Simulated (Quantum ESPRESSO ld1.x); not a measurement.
Species: Lr51+. Configuration: [Kr] 4d10 4f6 (the NIST ground configuration). Method: Dirac Kohn-Sham, PBEsol, spin-unpolarised, spherical densities, point nucleus; open shells are shared between the two j in proportion to 2j + 1; speed of light set to 205.554 atomic units (1.5 times the physical value, a model run); computed with ld1.x of Quantum ESPRESSO 7.5.

Unscreened Slater integrals over Kohn-Sham orbitals (eV). Large and small components are both included. Empty in this configuration: 5s1/2.

| integral | value |
|---|---|
| F0(4f7/2,4f7/2) | 95.022 |
| F2(4f7/2,4f7/2) | 51.130 |
| F4(4f7/2,4f7/2) | 33.579 |
| F6(4f7/2,4f7/2) | 24.639 |
| F0(4f7/2,4f5/2) | 95.345 |
| F2(4f7/2,4f5/2) | 51.248 |
| F4(4f7/2,4f5/2) | 33.642 |
| G2(4f7/2,4f5/2) | 50.899 |
| G4(4f7/2,4f5/2) | 33.423 |
| G6(4f7/2,4f5/2) | 24.524 |
| F0(4f7/2,4d5/2) | 89.317 |
| F2(4f7/2,4d5/2) | 44.290 |
| F4(4f7/2,4d5/2) | 28.659 |
| G1(4f7/2,4d5/2) | 43.696 |
| G3(4f7/2,4d5/2) | 30.644 |
| G5(4f7/2,4d5/2) | 22.666 |
| F0(4f7/2,4d3/2) | 90.018 |
| F2(4f7/2,4d3/2) | 44.798 |
| G3(4f7/2,4d3/2) | 31.206 |
| G5(4f7/2,4d3/2) | 23.033 |
| F0(4f7/2,5s1/2) | 59.861 |
| G3(4f7/2,5s1/2) | 5.5557 |
| F0(4f5/2,4f5/2) | 95.674 |
| F2(4f5/2,4f5/2) | 51.372 |
| F4(4f5/2,4f5/2) | 33.711 |
| F0(4f5/2,4d5/2) | 89.579 |
| F2(4f5/2,4d5/2) | 44.264 |
| F4(4f5/2,4d5/2) | 28.589 |
| G1(4f5/2,4d5/2) | 43.372 |
| G3(4f5/2,4d5/2) | 30.423 |
| G5(4f5/2,4d5/2) | 22.504 |
| F0(4f5/2,4d3/2) | 90.286 |
| F2(4f5/2,4d3/2) | 44.779 |
| G1(4f5/2,4d3/2) | 44.687 |
| G3(4f5/2,4d3/2) | 31.200 |
| F0(4f5/2,5s1/2) | 59.944 |
| G3(4f5/2,5s1/2) | 5.5200 |
| F0(4d5/2,4d5/2) | 86.109 |
| F2(4d5/2,4d5/2) | 43.896 |
| F4(4d5/2,4d5/2) | 29.886 |
| F0(4d5/2,4d3/2) | 86.704 |
| F2(4d5/2,4d3/2) | 44.134 |
| G2(4d5/2,4d3/2) | 43.939 |
| G4(4d5/2,4d3/2) | 29.923 |
| F0(4d5/2,5s1/2) | 58.838 |
| G2(4d5/2,5s1/2) | 6.2964 |
| F0(4d3/2,4d3/2) | 87.317 |
| F2(4d3/2,4d3/2) | 44.405 |
| F0(4d3/2,5s1/2) | 59.018 |
| G2(4d3/2,5s1/2) | 6.2050 |
| F0(5s1/2,5s1/2) | 49.268 |

Run time: the run behind this needed 0.76 s (wall time) on one thread (processor not recorded).
